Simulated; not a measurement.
Reactions of BFH4SeSi (`B[Se][SiH2]F`).

Computed with an electronic-structure code on PBE0-D4/def2-TZVP structures; ΔE is electronic, products minus reactants. CBS: MP2 limit from def2 TZ/QZ plus the TZ coupled-cluster correction, frozen cores. This one scheme is used for every species. Functionals use def2-TZVPP. B3LYP here is the variant with VWN-RPA as its local correlation; programs differ in this. For Se outer-core shells are correlated without core-valence functions, which leaves a few kJ/mol of doubt a bond. Scalar relativity is left out up to krypton. One conformer a species, not always the lowest.

```tsv
reaction	ωB97M-V (kJ/mol)	B3LYP-D4 (kJ/mol)	PBE-D4 (kJ/mol)	CCSD(T)/CBS(def2) (kJ/mol)
`B[Se][SiH2]F` + `CCNC(C)(C)C` → `BN(CC)C(C)(C)C` + `F[SiH2][SeH]`	-71	-70	-66	-67
`B[Se][SiH2]F` + `CN[SiH2][SiH3]` → `BN(C)[SiH2][SiH3]` + `F[SiH2][SeH]`	-72	-69	-64	-67
`B[Se][SiH2]F` + `[CH3][AlH][OH]` → `[CH3][Al]([OH])[SiH2]F` + `B[SeH]`	69	61	52	67
`B[Se][SiH2]F` + `C=O` → `B[Se]C=O` + `F[SiH3]`	60	51	45	62
```

Largest T1 diagnostic: 0.016, for `B[Se]C=O`.

Wall-clock times of runs on species here: PBE0-D4/def2-TZVP vibrational analysis (9 runs), 4 s to 4.5 min each. They ran on 2 to 4 threads of Arm Neoverse V1 (where recorded). Some shared hosts; development build.
